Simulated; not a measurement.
The numbers below are computed, except where a source is named.
Code: a radial shooting solver on a logarithmic mesh with Libxc functionals. Model: scalar-relativistic Kohn-Sham, SCAN, spin-polarised, spherical densities, finite nucleus; open shells are filled with parallel spins first (spin-orbit coupling, left out, can overturn this in heavy ions); meta-GGA in the generalised Kohn-Sham scheme; Fermi nuclear charge, rms radius of each element as measured or else 0.836 A^(1/3) + 0.57 fm. Each species is in its NIST ground configuration. Rank Pt2+, Hg2+, W2+, Os2+, Au2+, Bi2+, Po2+, Hf2+, At2+, Pb2+, Ta2+, Rn2+, Tl2+, Ir2+, Re2+ by mean radius of the outermost orbital (bohr), largest first.

Answer. Bi2+ 2.60, Po2+ 2.45, At2+ 2.33, Tl2+ 2.27, Rn2+ 2.25, Pb2+ 2.17, Hf2+ 2.09, Ta2+ 1.97, W2+ 1.86, Re2+ 1.76, Os2+ 1.71, Ir2+ 1.63, Pt2+ 1.56, Au2+ 1.49, Hg2+ 1.43.

Cost: 30 timed runs behind this took 0.2 to 0.37 s of wall time each (median 0.23 s), on one thread (processor not recorded).
